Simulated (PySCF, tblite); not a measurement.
Isomers of C5H10N2O, one GFN2-xTB conformer each. Single-point energies are computed at PBE0/pcSseg-1 (PySCF, gas phase, no added dispersion term), electronic only.

Task: Rank them by PBE0/pcSseg-1 energy, lowest first (kcal/mol).
A. `[CH3:1][N:2]1[CH2:3][CH2:4][N:5]([CH3:6])[C:7]1=[O:8]` with C1–N2–C3–C4 173°, N2–C3–C4–N5 -19°, C3–C4–N5–C6 173°, C4–N5–C7–O8 173°
B. `[CH3:1][O:2][C@H:3]1[CH:4]=[N:5][N:6]([CH3:7])[CH2:8]1` with C1–O2–C3–C4 170°

Result: A (0.0), B (60.3).

As drawn, the lower has a C=O bond and a C(=O)–N unit, which the higher lacks; the higher has a C=N bond and an N–N linkage, which the lower lacks. GFN2-xTB itself gives, in the same order: 0.0, 51.6. Both levels put the same isomer lowest.

Task: Which frontier levels, dipoles and rotational constants go with these structures?

Result: 
```json
{"SMILES": "CN1CCN(C)C1=O", "HOMO (eV, PBE0/pcSseg-1)": "-6.46", "LUMO (eV)": "1.19", "dipole (D)": "4.09", "A, B, C (MHz)": "3391, 2022, 1313"}
{"SMILES": "CO[C@H]1C=NN(C)C1", "HOMO (eV, PBE0/pcSseg-1)": "-5.94", "LUMO (eV)": "0.24", "dipole (D)": "2.86", "A, B, C (MHz)": "4756, 1344, 1136"}
```

Task: What happens when harmonic zero-point energies from GFN2-xTB frequencies are added?

Result: 
```json
{"SMILES": "CN1CCN(C)C1=O", "ZPE (kcal/mol)": "94.4", "electronic (kcal/mol)": "0.0", "with ZPE (kcal/mol)": "0.0"}
{"SMILES": "CO[C@H]1C=NN(C)C1", "ZPE (kcal/mol)": "93.5", "electronic (kcal/mol)": "60.3", "with ZPE (kcal/mol)": "59.4"}
```

The zero-point energies span 0.9 kcal/mol. The order is unchanged.

Wall-clock times with 18 atoms in the input, where recorded: PBE0/pcSseg-1 NMR shielding in PySCF (2 runs), 21 to 84 s each. They ran on one thread of Arm Neoverse V2 (where recorded). The times give a sense of scale. Some hosts were shared with other jobs.
